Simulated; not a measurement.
**CH7AlSSi: structure from calculated spectroscopic constants**

These gas-phase data were calculated for one isomer of CH7AlSSi at BLYP-D3(BJ)/def2-SVP (harmonic, unscaled wavenumbers; equilibrium rotational constants with average atomic masses):

* rotational constants: 5.16, 1.906, 1.581 GHz
* all wavenumbers above 1500 cm⁻¹: 3052, 3040, 2954, 2170, 2156, 1910, 1884
* dipole moment: 1.53 D (PBE0/def2-TZVPD)

Candidates:

(1) `C[SiH2][S][AlH2]`, a singlet
(2) `[CH3][AlH][S][SiH3]`, a singlet

Problem. Which candidate do the data belong to?

Solution. Candidate (1). 2 modes lie between 2000 and 2380 cm⁻¹, one for each Si–H bond, while (2) has 3.

The same quantities for all candidates:

|  | rotational constants (GHz) | wavenumbers above 1500 cm⁻¹ | dipole (D) | E above the lowest, BLYP-D3(BJ)/def2-SVP (kcal/mol) |
| --- | --- | --- | --- | --- |
| (1) | 5.16, 1.906, 1.581 | 3052, 3040, 2954, 2170, 2156, 1910, 1884 | 1.53 | 0.0 |
| (2) | 9.344, 1.427, 1.267 | 3044, 3013, 2941, 2178, 2166, 2158, 1879 | 1.20 | 0.2 |

Harmonic stretches to hydrogen usually lie a few per cent above observed fundamentals. Each candidate is one conformer. Programs: an electronic-structure code.

Time and hardware: 6 timed runs behind this (inputs of 11 atoms) took 9.6 to 77 s of wall time each (median 47 s), on 2 threads of Arm Neoverse V1. Launch command: `dft run input.yaml --threads 2 --pin off --max-ram 4350MiB --events-out events.jsonl --progress --plain --runs-dir runs`. The hosts were shared with other jobs. The program was a development build.
